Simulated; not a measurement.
ZrCp*H3 (C₁₀H₁₈Zr). Total charge 0; triplet. Geometry r2SCAN-D4/def2-SVP, that of the neutral singlet; atoms count from 1.

| atom | x (Å) | y (Å) | z (Å) |
| --- | --- | --- | --- |
| Zr1 | -0.855 | -0.713 | -1.481 |
| C2 | 0.906 | -2.310 | 1.168 |
| C3 | 0.451 | -1.000 | 0.602 |
| C4 | 1.215 | -0.145 | -0.256 |
| C5 | 2.528 | -0.510 | -0.873 |
| C6 | 0.494 | 1.076 | -0.431 |
| C7 | 0.948 | 2.295 | -1.173 |
| C8 | -0.726 | 0.977 | 0.321 |
| C9 | -1.732 | 2.077 | 0.470 |
| C10 | -0.749 | -0.302 | 0.954 |
| C11 | -1.835 | -0.859 | 1.820 |
| H12 | 1.469 | -2.148 | 2.105 |
| H13 | 1.564 | -2.849 | 0.472 |
| H14 | 0.058 | -2.971 | 1.399 |
| H15 | 2.831 | 0.213 | -1.642 |
| H16 | 2.493 | -1.507 | -1.345 |
| H17 | 3.325 | -0.548 | -0.109 |
| H18 | 0.117 | 2.788 | -1.699 |
| H19 | 1.377 | 3.035 | -0.474 |
| H20 | 1.713 | 2.053 | -1.924 |
| H21 | -1.896 | 2.614 | -0.476 |
| H22 | -1.387 | 2.820 | 1.211 |
| H23 | -2.707 | 1.695 | 0.802 |
| H24 | -2.741 | -0.238 | 1.786 |
| H25 | -1.506 | -0.922 | 2.872 |
| H26 | -2.118 | -1.880 | 1.513 |
| H27 | 0.005 | 0.038 | -2.972 |
| H28 | -2.658 | -0.215 | -1.313 |
| H29 | -0.584 | -2.560 | -1.329 |

In the def2 sets Zr takes a core potential; there is no spin–orbit coupling. Single mean-field runs in def2-TZVP are fitted with def2-universal-jkfit. At PBE0-D4/def2-TZVP a singlet of charge 0 lies 3.81 eV below the triplet at the same geometry.

(1) Estimate the Mulliken populations from the PBE0/def2-TZVP orbitals of the program.

(2) Where does the spin sit?

(3) And the Mayer bond orders between heavy atoms (over 0.3)?

## Answers

(1) 
```tsv
atom	charge (e)	spin (α − β)	d electrons
Zr1	0.10	1.00	2.46
C2	-0.39	-0.01	–
C3	-0.04	0.32	–
C4	0.06	-0.02	–
C5	-0.42	-0.02	–
C6	-0.01	0.35	–
C7	-0.39	-0.02	–
C8	0.03	-0.03	–
C9	-0.41	0.01	–
C10	0.14	0.00	–
C11	-0.43	0.00	–
H12	0.15	0.03	–
H13	0.16	0.01	–
H14	0.15	0.01	–
H15	0.13	0.00	–
H16	0.17	0.00	–
H17	0.13	0.01	–
H18	0.16	0.01	–
H19	0.15	0.04	–
H20	0.14	0.00	–
H21	0.15	0.00	–
H22	0.14	0.00	–
H23	0.14	0.00	–
H24	0.14	0.00	–
H25	0.15	0.00	–
H26	0.16	0.00	–
H27	-0.08	0.20	–
H28	-0.19	0.01	–
H29	-0.17	0.09	–
```
Mulliken values depend strongly on the basis.

(2) Summed by element: Zr 1.00, C 0.58, H 0.42, of 2 unpaired in all. Largest on single atoms: Zr1 1.00, C6 0.35, C3 0.32.

(3) Zr1–C3 0.35 (2.48 Å); Zr1–C4 0.33 (2.47 Å); Zr1–C6 0.34 (2.47 Å); C2–C3 1.02 (1.50 Å); C3–C4 1.15 (1.43 Å); C3–C10 1.08 (1.43 Å); C4–C5 0.96 (1.50 Å); C4–C6 1.19 (1.43 Å); C6–C7 0.99 (1.50 Å); C6–C8 1.09 (1.44 Å); C8–C9 0.97 (1.50 Å); C8–C10 1.32 (1.43 Å); C10–C11 0.96 (1.50 Å).
